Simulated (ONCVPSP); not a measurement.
## Transferability test, ONCV potential for ytterbium (Yb)

Yb (Z = 70), optimised norm-conserving Vanderbilt (ONCV), made with ONCVPSP 4.0.1 (PBE, scalar-relativistic). Core [Kr] 4d10 4f13, reference 5s2 5p6 5d1 6s2. Waves: 5s+6s: rc 1.65 bohr, ncon 4, nbas 7, qcut 7.7 1/bohr, 2 projectors; 5p: rc 1.85 bohr, ncon 4, nbas 7, qcut 6.1 1/bohr, 1 projector; 5d: rc 2.20 bohr, ncon 4, nbas 7, qcut 4.8 1/bohr, 3 projectors, debl 0.6 Ha. Local part: polynomial inside 1.05 bohr (lpopt 5, dvloc0 4 Ha). Core correction: Teter function, fcfact 4.5, rcfact 1.7.

Energies are relative to the spin-unpolarised reference configuration 5s2 5p6 5d1 6s2; without spin polarisation the order of configurations can differ from experiment. Not all tests gave a result: 1 of 4 tests not solved or not reliable.

```csv
valence configuration,charge,ΔE all-electron (eV),error AE − PS (meV)
5s2 5p6 5d1 6s1,+1,7.256,-6.2
5s2 5p6 5d1 6s0,+2,20.362,-43
5s1 5p6 5d1 6s2,+1,65.296,-465
```

Note: no bound ghost flagged; GHOST(+) flagged for s at 73.4 eV.

Time and hardware: the ONCVPSP run behind this took 4.1 s of wall time on one thread (processor not recorded).
